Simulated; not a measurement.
The hassium ion Hs+, 107 electrons, occupied as [Rn] 5f14 6d5 7s2. All-electron calculation, scalar-relativistic Kohn-Sham, PBE, spin-polarised, spherical densities, finite nucleus; open shells are filled with parallel spins first (spin-orbit coupling, left out, can overturn this in heavy ions); Fermi nuclear charge, rms radius 5.97 fm (estimated from 0.836 A^(1/3) + 0.57 fm). Program: a radial shooting solver on a logarithmic mesh with Libxc functionals.

Normalised radial functions P(r) = r R(r), r in bohr:

```
   r/bohr * 7s up (the largest magnitude, 0.732, reaches the edge; | marks zero)
 0.001187                             | *
 0.001622                             | *
 0.002216                             | *
 0.003027                             | *
 0.004135                             | *
 0.005649                             | *
 0.007717                             |*
  0.01054                             *
   0.0144                            *|
  0.01968                          *  |
  0.02688                          *  |
  0.03673                           * |
  0.05017                             |*
  0.06854                             |   *
  0.09364                             |   *
   0.1279                            *|
   0.1748                       *     |
   0.2388                         *   |
   0.3262                             |     *
   0.4456                             |       *
   0.6088                        *    |
   0.8317               *             |
    1.136                         *   |
    1.552                             |               *
    2.121                             |                          *
    2.897                             |                      *
    3.958                             |           *
    5.407                             |   *
    7.387                             |*
```

7s up: eigenvalue -16.552 eV, 6 radial nodes at r = 0.0111, 0.0479, 0.124, 0.269, 0.551, 1.21 bohr, <r> = 2.56 bohr, 90 % of the charge inside 3.69 bohr.

Run time: the calculation behind this needed 0.34 s of wall time on one thread (processor not recorded).
